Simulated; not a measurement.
Species: At10+. Configuration: [Xe] 4f14 5d7. All-electron calculation, scalar-relativistic Kohn-Sham, BLYP, spin-polarised, spherical densities, finite nucleus; open shells are filled with parallel spins first (spin-orbit coupling, left out, can overturn this in heavy ions); Fermi nuclear charge, rms radius 5.5391 fm. Program: a radial shooting solver on a logarithmic mesh with Libxc functionals.

Unscreened Slater integrals over Kohn-Sham orbitals (cm^-1). They are taken over the spin-up orbitals. Empty in this configuration: 6s.

integral    value
F0(5d,5d)  192440
F2(5d,5d)  103140
F4(5d,5d)   70397
F0(5d,5p)  206880
F2(5d,5p)  108680
G1(5d,5p)  134800
G3(5d,5p)   85185
F0(5d,5s)  215160
G2(5d,5s)   94509
F0(5d,6s)  145660
G2(5d,6s)   27813
F0(5p,5p)  226380
F2(5p,5p)  122870
F0(5p,5s)  238270
G1(5p,5s)  159770
F0(5p,6s)  150650
G1(5p,6s)   14885
F0(5s,5s)  253130
F0(5s,6s)  153600
G0(5s,6s)  9250.3
F0(6s,6s)  126420

Derived for the open shells (J is the average intra-shell exchange parameter used in DFT+U). 5d: Racah B = F2/49 - 5 F4/441 = 1307 cm^-1, C = 35 F4/441 = 5587 cm^-1, C/B = 4.28, F4/F2 = 0.683, J = (F2 + F4)/14 = 12400 cm^-1.

Cost: the run behind this needed 0.28 s of wall time on one thread (processor not recorded).
